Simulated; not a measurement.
Input:

```yaml
crystal:
  periodic: [false, false, false]
  atoms:
    - { symbol: Al, position_ang: [0.0, 0.0, 0.0] }
    - { symbol: H, position_ang: [0.0, 0.0, 1.56] }
    - { symbol: O, position_ang: [1.5415, 0.0, -0.89] }
    - { symbol: H, position_ang: [1.8414, -0.9519, -1.0449] }
    - { symbol: O, position_ang: [-1.5415, 0.0, -0.89] }
    - { symbol: Si, position_ang: [-2.6907, -1.2238, -0.8267] }
    - { symbol: H, position_ang: [-2.2881, -2.2198, 0.162] }
    - { symbol: H, position_ang: [-3.9833, -0.6595, -0.4496] }
    - { symbol: H, position_ang: [-2.8007, -1.8572, -2.1376] }
basis:
  gaussian: { orbitals: def2-SVP }
hamiltonian:
  xc: pbe0
relax:
  f_tol: 0.02
  max_steps: 40
```

Run as:

```bash
$ dft run input.yaml --threads 2 --pin off --max-ram 3072MiB --backend cpu --events-out ev --progress --plain --runs-dir out
```

Hardware: 2 threads of Intel(R) Xeon(R) 6975P-C (Granite Rapids), on a shared host.

Problem. Roughly how long does this run take, and how much memory?

Solution. 12 s, with a peak of 0.2 GiB, for 10 ionic steps.
